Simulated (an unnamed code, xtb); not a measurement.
One start relaxed at several levels (xtb for GFN2-xTB, else the unnamed code in def2-TZVP; the unnamed code runs restricted): C2H9NSi (intended: SMILES C[C@H](N)[SiH3]), force-field geometry of the drawing.

```xyz
13

C      1.0281    -0.9900     0.3260
C      0.0746     0.2042     0.3745
N     -1.1533    -0.1582     1.0798
Si    -0.3396     0.7618    -1.3724
H      0.5492    -1.8519    -0.1865
H      1.3038    -1.2972     1.3572
H      1.9605    -0.7174    -0.2134
H      0.5751     1.0478     0.9001
H     -1.7518     0.6965     1.1565
H     -0.9036    -0.4191     2.0617
H     -1.0026    -0.3352    -2.0933
H     -1.2377     1.9245    -1.3154
H      0.8973     1.1341    -2.0748
```
Charge 0, spin multiplicity 1.

Bonds are judged by distance (1.2 times the sum of covalent radii, 1.32 for bridging hydrogen, 1.5 where pieces are held stiffly; atoms across a flat four-ring of two O, N, S or halogen bridges, and doubly bridged s-block atoms, are not joined).

```
level     first stationary point  lowering from it (kcal/mol)  final structure  point group  C–C bonds (Å)  C–N bonds (Å)  C–Si bonds (Å)  lowest mode (cm⁻¹)  rough cost (core-s, shared machine)
--------  ----------------------  ---------------------------  ---------------  -----------  -------------  -------------  --------------  ------------------  -----------------------------------
GFN2-xTB                 minimum                          0.0       same bonds           C1          1.524          1.463           1.914                 112                                    -
PBE                      minimum                          0.0       same bonds           C1          1.530          1.475           1.905                 150                                  300
PBE0                     minimum                          0.0       same bonds           C1          1.521          1.462           1.892                 154                                  600
```

GFN2-xTB: Another start of this set ends 1.32 kcal/mol lower at this level (same bonds; that end against this one: another conformation, C–C–N–H torsions 58/60° against 55/174°; C1).
PBE: Another start of this set ends 0.18 kcal/mol lower at this level (same bonds; that end against this one: another conformation, H–N–C–Si torsions 56/61° against 65/177°; C1).
